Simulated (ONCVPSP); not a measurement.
# Building the ONCV potential for americium (PW91, scalar-relativistic).

```
Element                 : Am
Generator               : ONCVPSP 4.0.1
Type                    : optimised norm-conserving Vanderbilt (ONCV)
Functional              : PW91
Relativity              : scalar-relativistic
Frozen core             : [Xe] 4f14 5d10
Valence charge          : 17
Reference configuration : 5f7 6s2 6p6 6d0.5 7s1.5
Partial waves           : 6s+7s: rc 0.55 bohr, ncon 4, nbas 8, qcut 18.9 1/bohr, 2 projectors; 6p: rc 2.35 bohr, ncon 5, nbas 9, qcut 7.1 1/bohr, 1 projector; 6d: rc 4.00 bohr, ncon 3, nbas 8, qcut 3.3 1/bohr, 2 projectors, debl 0.6 Ha; 5f: rc 1.05 bohr, ncon 4, nbas 9, qcut 10.9 1/bohr, 2 projectors, debl 1.3 Ha
Local potential         : polynomial inside 0.40 bohr (lpopt 4, dvloc0 0 Ha)
Core correction         : polynomial model core, fcfact 0.6
```

All-electron outer shells of the reference configuration (PW91, scalar-relativistic, ld1.x):

| shell | level (eV) | outermost node (bohr) | outermost maximum (bohr) |
| --- | --- | --- | --- |
| 5d | -110.99 | 0.41 | 0.75 |
| 6s | -50.63 | 0.73 | 1.26 |
| 6p | -22.67 | 0.83 | 1.52 |
| 7s | -3.84 | 1.66 | 3.43 |
| 5f | -2.34 | 0.41 | 0.96 |
| 6d | -1.12 | 1.01 | 2.48 |
| 7p | -0.98 | 2.15 | 5.25 |

(1) Is a potential produced?

Results:

(1) No. ONCVPSP 4.0.1 stopped with "ERROR pspot: first pseudo wave function has node, program will stop": the optimised pseudo-wave of the first projector has a node, so the radial equation cannot be inverted for a potential. The 6s radius of 0.55 bohr lies inside the outermost node of the all-electron wave at 0.73 bohr. It happened in the s channel.

Run time: the ONCVPSP run behind this lasted 0.37 s of wall time on one thread (processor not recorded).
